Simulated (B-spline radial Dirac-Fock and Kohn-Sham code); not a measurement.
Electron momentum distribution of Rn⁴²⁺: Compton profiles

System: the Rn⁴²⁺ ion in the configuration [Kr] 4d8.

The run's input, task.json:

```json
{"items": [{
  "Z": 86,
  "q": 42,
  "cfg": [[1, 0, 2], [2, 0, 2], [2, 1, 6], [3, 0, 2], [3, 1, 6], [3, 2, 10], [4, 0, 2], [4, 1, 6], [4, 2, 8]],
  "A": 222,
  "rrms": 5.6915,
  "do": ["scatter"],
  "s": [0.0, 0.05, 0.1, 0.15, 0.2, 0.25, 0.3, 0.35, 0.4, 0.45, 0.5, 0.6, 0.7, 0.8, 0.9, 1.0, 1.1, 1.2, 1.4, 1.6, 1.8, 2.0, 2.5, 3.0, 3.5, 4.0, 5.0, 6.0],
  "pz": [0, 0.1, 0.2, 0.3, 0.4, 0.5, 0.6, 0.8, 1.0, 1.2, 1.4, 1.6, 1.8, 2.0, 2.5, 3.0, 4.0, 5.0, 7.0, 10.0, 15.0, 20.0, 30.0, 40.0, 60.0, 100.0],
  "hv_scatter": [5000, 8047.8, 10000, 20000, 50000, 100000, 200000, 500000]
}]}
```

Command: `python xray_run.py task.json out`

Level of theory: the impulse approximation on configuration-average Dirac-Fock orbitals; a B-spline atomic structure program. pz is in atomic units of momentum; subshell profiles are per electron, for a selection of subshells; open shells are spread over both j values by their weights.

```csv
pz,J total,J 1s1/2,J 4p1/2,J 4p3/2,J 4d5/2
0,1.939,0.00824,0.0726,0.0771,0.0575
0.5,1.934,0.00823,0.0726,0.0771,0.0575
0.6,1.931,0.00823,0.0725,0.0771,0.0575
0.8,1.926,0.00823,0.0725,0.0771,0.0575
1,1.919,0.00823,0.0725,0.0770,0.0575
1.2,1.910,0.00823,0.0724,0.0768,0.0575
1.4,1.899,0.00823,0.0722,0.0766,0.0575
1.6,1.887,0.00823,0.0719,0.0763,0.0575
1.8,1.873,0.00823,0.0716,0.0758,0.0575
2,1.858,0.00822,0.0711,0.0752,0.0574
2.5,1.812,0.00822,0.0693,0.0728,0.0573
3,1.755,0.00821,0.0665,0.0691,0.0569
4,1.613,0.00819,0.0576,0.0579,0.0548
5,1.443,0.00817,0.0454,0.0435,0.0503
7,1.092,0.00811,0.0216,0.0185,0.0345
10,0.7153,0.00797,0.00705,0.00731,0.0118
15,0.4215,0.00766,0.00556,0.00538,0.00317
20,0.2606,0.00725,0.00222,0.00159,0.00286
30,0.1079,0.00625,0.000383,0.000496,0.000906
40,0.05148,0.00516,0.000346,0.000374,0.000206
60,0.01669,0.00322,0.000128,9.04e-05,1.36e-05
100,0.003745,0.00114,1.40e-05,5.67e-06,< 1e-6
```

J(0) = 1.939. The 4p3/2 subshell gives the largest part, 16 %.

Mean momentum ⟨p⟩ by subshell (a.u.): 1s1/2 98.3, 2s1/2 35.0, 2p1/2 45.7, 2p3/2 38.2, 3s1/2 17.7, 3p1/2 21.1, 3p3/2 18.9, 3d3/2 22.6, 3d5/2 21.9, 4s1/2 10.4, 4p1/2 11.7, 4p3/2 10.9, 4d3/2 12.3, 4d5/2 12.0.

Values without a named source are computed, but for edge energies of neutral atoms, which are taken from tables.
